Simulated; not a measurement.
The program was given this input:
Input:
```yaml
crystal:
  periodic: [false, false, false]
  atoms:
    - {symbol: O, position_ang: [-0.99670430, -0.48679131, -0.02050171]}
    - {symbol: C, position_ang: [0.16260915, 0.52937802, -0.00703074]}
    - {symbol: O, position_ang: [1.75525068, -0.09105635, 0.17209068]}
    - {symbol: H, position_ang: [-0.70362568, -1.42889272, -0.05203392]}
    - {symbol: H, position_ang: [-0.30185128, 1.51257374, -0.07705403]}
    - {symbol: H, position_ang: [-1.79150481, -0.29165963, -0.56378237]}
basis:
  gaussian:
    orbitals: cc-pVDZ
hamiltonian:
  xc: b3lyp
total_charge: 1
scf: {lower_state_search: standard}
magnetization: {spin_polarized: true}
```

This is formic acid protonated at its hydroxyl oxygen, run as a singlet with the C=O bond stretched to 1.5 times its length.

Task: What does this run give for the number of basis functions, total energy, <S^2>?

Result: 
| Quantity | Result |
|---|---|
| number of basis functions | 57 |
| total energy | -189.8341 Eh |
| <S^2> | 0.572 |

The state is a spin-contaminated, broken-symmetry singlet. The closed-shell solution lies higher, at -189.8251 Eh, and is a saddle point.
